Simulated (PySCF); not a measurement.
FGeH6NSi, SMILES F[SiH2][NH][GeH3]. Atoms are numbered in the order given.

```xyz
10

Si     1.7212    -0.4471     0.1221
F      2.1326    -0.7024    -1.4384
N      0.3979     0.6334     0.2973
Ge    -1.4146     0.2428     0.2136
H      2.9221     0.1385     0.7709
H      1.3334    -1.7688     0.6717
H      0.6174     1.6273     0.2753
H     -2.0231     0.7092    -1.1268
H     -2.1344     0.9572     1.3762
H     -1.5228    -1.2850     0.3525
```
Charge 0, spin multiplicity 1.

Coordinates come from a B3LYP-D3(BJ)/def2-SVP optimisation. This is a generated structure with no PubChem entry under its InChIKey; it may be hypothetical. Other conformers were not sampled.

These are HF/def2-TZVP in PySCF values and carry that method's errors.

ESP charges are fitted to the potential on shells at 1.4 to 2.0 van der Waals radii. Atomic charges (e):

| atom | Löwdin | meta-Löwdin | ESP fit | Mulliken |
|---|---|---|---|---|
| Si1 | 0.18 | 1.19 | 0.68 | 0.81 |
| F2 | -0.10 | -0.58 | -0.32 | -0.44 |
| N3 | -0.33 | -0.86 | -0.76 | -0.78 |
| Ge4 | 0.44 | 0.70 | 0.49 | 0.37 |
| H5 | -0.06 | -0.16 | -0.12 | -0.07 |
| H6 | -0.06 | -0.16 | -0.09 | -0.07 |
| H7 | 0.17 | 0.23 | 0.37 | 0.25 |
| H8 | -0.09 | -0.12 | -0.08 | -0.03 |
| H9 | -0.09 | -0.12 | -0.10 | -0.03 |
| H10 | -0.08 | -0.11 | -0.06 | -0.01 |
